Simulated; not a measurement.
C3H9ClInN (`CC(C)[NH][InH][Cl]`), charge 0, multiplicity 1.

Q: Give a relaxed structure at PBE0-D4/def2-TZVP. (Best estimate.)

A: Computed: 
```xyz
15

C     0.996   -0.349   -1.046
C     0.061    0.667   -0.422
C    -1.290    0.667   -1.125
N    -0.079    0.424    0.998
In    0.539   -1.102    2.117
Cl   -0.359   -0.749    4.255
H     1.979   -0.332   -0.567
H     1.140   -0.146   -2.109
H     0.584   -1.361   -0.956
H     0.513    1.661   -0.568
H    -1.966    1.396   -0.670
H    -1.756   -0.319   -1.049
H    -1.185    0.923   -2.183
H    -0.711    1.067    1.453
H     1.534   -2.446    1.873
```
This is one stationary point; other conformers may exist.

Wall-clock time of a run on this molecule (15 atoms): PBE0-D4/def2-TZVP relaxation, 61 s. It ran on one NVIDIA H100 GPU, with 2 threads of AMD EPYC 7R13. The host and GPU were shared, so the time is rough. The program was a development build.
